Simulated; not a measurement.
Someone proposes this structure and relaxes it. FH5OSi2 (intended: SMILES O[SiH2][SiH2]F), positions of Si2 and F4 exchanged.

```xyz
9

O     -1.8832     0.7425     0.3318
Si     1.5917     0.6334     1.6829
Si     1.2910     0.1341     0.1007
F     -0.8285    -0.5497    -0.0721
H     -1.7354     1.4171    -0.3779
H     -1.0911    -0.9880    -1.4511
H     -1.0544    -1.6723     0.8501
H      2.1927    -0.9750    -0.2444
H      1.5171     1.2579    -0.8200
```
Charge 0, spin multiplicity 1.

### Question
Where does a relaxation with PBE/def2-TZVP, restricted as run take it?

### Answer
After 37 energy evaluations the energy has fallen by 352.6 kcal/mol and it ends as a complex of H4OSi2 + FH (closest contact F4···H7 1.7 Å). Against the start: Newly counted as bonds: O1–Si2 (3.73 → 2.07 Å), O1–H7 (2.61 → 1.00 Å), F4–H6 (1.47 → 1.00 Å). The end point (C1): minimum of the loosely bound pieces.

Final geometry:
```xyz
9

O     -1.2981     0.7941     0.8612
Si     0.4173    -0.0070     1.6858
Si     1.4853     0.0926    -0.2761
F     -1.3661    -1.4115    -0.5327
H     -1.0903     1.5428     0.2696
H     -0.4058    -1.3466    -0.2772
H     -1.6095     0.0425     0.2727
H      2.8748    -0.4362    -0.4533
H      0.9922     0.7292    -1.5500
```

Another start of this set ends 94.1 kcal/mol lower at this level (the intended structure, SMILES O[SiH2][SiH2]F; C1). Distances between the pieces and their soft modes are only loosely converged. Bonds are judged by distance (1.2 times the sum of covalent radii, 1.32 for bridging hydrogen, 1.5 where pieces are held stiffly; atoms across a flat four-ring of two O, N, S or halogen bridges, and doubly bridged s-block atoms, are not joined).
